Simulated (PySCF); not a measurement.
**Finite-field polarisability of I²⁺ (iodine, charge +2)**

[Kr] 4d10 5s2 5p3, high-spin 4S determinant. Computed with PySCF 2.14 in aug-cc-pVTZ-PP with one added diffuse shell each of d, f type with ECP28MDF (6s5p5d3f, 67 functions), with scalar relativity through the core potential. Frozen: 4s2 4p6 4d10. Energy changes in a uniform field (μhartree):

```tsv
axis	F (au)	HF	MP2	CCSD	CCSD(T)
x	0.0038	-101.451	-100.339	-100.412	-100.381
x	0.0076	-405.857	-401.410	-401.707	-401.584
```

Problem. Derive α along x at CCSD(T) from the two fields.

Solution. With ΔE = −αF²/2 − γF⁴/24, α = −(16 ΔE(F) − ΔE(2F))/(6F²) = 13.90 bohr³.

Problem. And the mean polarisability at each level?

Solution. HF 14.05, MP2 13.90, CCSD 13.91, CCSD(T) 13.90 bohr³.
